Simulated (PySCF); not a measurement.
Input of a run (PBE0-D3(BJ)/def2-SVP geometry optimisation, gas phase, def2 core potentials past Kr (PySCF 2.14.0)), started from GFN2-xTB:
```
{"job": {"xc": "PBE0", "basis": "def2-SVP", "d3": "d3bj", "grid": 1, "maxiter": 30, "shake": 0.03, "kind": "geom"}, "charge": 0, "multiplicity": 1}
Zr     0.754700    -0.077690     0.013200
C     -1.334960     0.173840     1.442030
C     -0.464430     1.175390     1.840570
C      0.819620     0.535170     2.420970
C      0.500390    -0.882390     2.309370
C     -0.753070    -1.064430     1.705290
H     -2.306080     0.356470     1.120620
H     -0.540540     2.267530     1.869270
H      1.547360     1.030180     2.984970
H      1.139650    -1.637400     2.790420
H     -1.260400    -2.047620     1.631890
C     -1.154650    -0.615710    -1.508600
C     -0.074430    -1.133080    -2.105150
C      0.798200    -0.082030    -2.443120
C      0.164950     1.085480    -2.162470
C     -1.066670     0.836970    -1.553290
H     -2.053710    -1.146950    -1.268390
H      0.171090    -2.196210    -2.249400
H      1.789920    -0.203450    -2.976420
H      0.442380     2.133310    -2.413040
H     -1.905050     1.503410    -1.381770
Cl     2.318330     1.629910    -0.013930
Cl     2.324660    -1.651030    -0.074760
```

Output (energies in Eh, forces in Eh/bohr):
```
step   0  E = -1353.40167744  max force = 0.116942
step   1  E = -1353.44942341  max force = 0.030250
step   2  E = -1353.45569406  max force = 0.015024
step   3  E = -1353.45958916  max force = 0.007494
step   4  E = -1353.46021281  max force = 0.004707
step   5  E = -1353.46044994  max force = 0.004893
step   6  E = -1353.46058110  max force = 0.004378
step   7  E = -1353.46074006  max force = 0.002895
step   8  E = -1353.46082924  max force = 0.001458
step   9  E = -1353.46086947  max force = 0.000488
step  10  E = -1353.46087904  max force = 0.000572
step  11  E = -1353.46087721  max force = 0.000455
step  12  E = -1353.46087287  max force = 0.000163
step  13  E = -1353.46087523  max force = 0.000176
optimisation converged
```

**Question.** Summarise the run.

**Answer.** The energy falls by 37.1 kcal/mol over 14 energy and gradient evaluations, the largest force component goes from 0.1169 to 1.8e-04 Eh/bohr, and the atoms move by 0.109 Å rms after alignment. The bond that changes most is Zr1–Cl23 (ends: zirconium bonded to 10 C and 2 Cl; chlorine bonded to Zr), which lengthens by 0.195 Å. Bonds longer at the end by more than 0.005 Å: 17 of 32; shorter: 13. Among the angles that change most is Zr1–C4–H9, from 131.1° to 117.3°. Among the dihedrals that turn most is H9–C4–C5–C6, from 165° to -177°. The energy rose by more than 1e-6 Eh at steps 11 and 12. The first step brought 81 % of the lowering.

**Question.** What are the final bond lengths?

**Answer.** Zr1–C2 2.511 Å, Zr1–C3 2.509 Å, Zr1–C4 2.534 Å, Zr1–C5 2.535 Å, Zr1–C6 2.498 Å, Zr1–C12 2.498 Å, Zr1–C13 2.522 Å, Zr1–C14 2.525 Å, Zr1–C15 2.531 Å, Zr1–C16 2.497 Å, Zr1–Cl22 2.412 Å, Zr1–Cl23 2.419 Å, C2–C3 1.412 Å, C2–C6 1.417 Å, C2–H7 1.089 Å, C3–C4 1.421 Å, C3–H8 1.090 Å, C4–C5 1.407 Å, C4–H9 1.088 Å, C5–C6 1.419 Å, C5–H10 1.088 Å, C6–H11 1.090 Å, C12–C13 1.411 Å, C12–C16 1.424 Å, C12–H17 1.089 Å, C13–C14 1.417 Å, C13–H18 1.088 Å, C14–C15 1.414 Å, C14–H19 1.089 Å, C15–C16 1.412 Å. Numbering counts from 1 in the input's order; the species is `[Cl][Zr+2]12345678([Cl])(<-[cH]9[cH]->1[cH]->2[cH-]->3[cH]->49)<-[cH]1[cH]->5[cH]->6[cH-]->7[cH]->81` (ZrCp2Cl2).

The run used 257 basis functions and 97 SCF cycles in all. Time: 9.1 min wall, 13 min CPU; peak memory 1.7 GiB. Hardware: an Arm Neoverse V2 with 2 threads, no GPU, shared host with 96 logical CPUs at a one-minute load of 44.

No PBE0-D3(BJ)/def2-SVP frequencies stand behind this structure, so it isn't proved a minimum.
